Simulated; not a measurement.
Reactions of C₂H₅FSSi, SMILES `C=C(F)S[SiH3]`.

Gas-phase electronic energies from the program, PBE0-D4/def2-TZVP geometries. CBS: MP2 limit from def2 TZ/QZ plus the TZ coupled-cluster correction, frozen cores. This one scheme is used for every species. Functionals use def2-TZVPP. Elements past krypton have def2 core potentials. For In outer-core shells are correlated without core-valence functions, which leaves a few kJ/mol of doubt a bond. Scalar relativity is left out up to krypton. Each species was taken in one conformer, which may not be the lowest.

```tsv
reaction	CCSD(T)/CBS(def2) (kJ/mol)
`C=C(F)S[SiH3]` + `C=CS` → `C=CS[SiH3]` + `C=C(F)S`	5
`C=C(F)S[SiH3]` + `[OH][Zn][O][SiH3]` → `[SiH3][O][Zn][O][SiH3]` + `C=C(F)S`	?
`C=C(F)S[SiH3]` + `O[SiH2]F` → `C=C(F)[SiH](O)F` + `[SiH3]S`	-42
`C=C(F)S[SiH3]` + H₂ → `C=CS[SiH3]` + H–F	?
`C=C(F)S[SiH3]` + `[CH3][Al]([OH])[OH]` → `[CH3][Al]([OH])[O][SiH3]` + `C=C(F)S`	-51
`C=C(F)S[SiH3]` + `N=CC[SiH3]` → `N=CC[SiH2][SiH3]` + `C=C(F)S`	58
`C=C(F)S[SiH3]` + `CBN[SiH3]` → `CBN([SiH3])[SiH3]` + `C=C(F)S`	21
`C=C(F)S[SiH3]` + `[NH2][AlH2]` → `C=C(F)[NH][AlH2]` + `[SiH3]S`	?
`C=C(F)S[SiH3]` + `[CH3][In]([OH])[F]` → `[CH3][In]([F])[O][SiH3]` + `C=C(F)S`	-47
```

**Question.** Fill in the missing values. (Best estimate.)

**Answer.** The program gave: `C=C(F)S[SiH3]` + `[OH][Zn][O][SiH3]` → `[SiH3][O][Zn][O][SiH3]` + `C=C(F)S`: -46.5 kJ/mol; `C=C(F)S[SiH3]` + H₂ → `C=CS[SiH3]` + H–F: -98.9 kJ/mol; `C=C(F)S[SiH3]` + `[NH2][AlH2]` → `C=C(F)[NH][AlH2]` + `[SiH3]S`: -17.8 kJ/mol.

Largest T1 diagnostic: 0.016, for `[OH][Zn][O][SiH3]`.

Wall-clock times of runs on species here (2 to 15 atoms): PBE0-D4/def2-TZVPP single point (21 runs), 0.05 to 9.5 s each on 2 to 4 threads, plus one NVIDIA H100 GPU for 2 of the runs; PBE0-D4/def2-TZVP vibrational analysis (18 runs), 0.15 s to 3.6 min each on 2 to 4 threads, plus one NVIDIA H100 GPU for 3 of the runs. They ran on various AMD EPYC, Arm Neoverse and Intel Xeon processors (where recorded). Some hosts and some GPUs were shared, so the times are rough. The program was a development build.
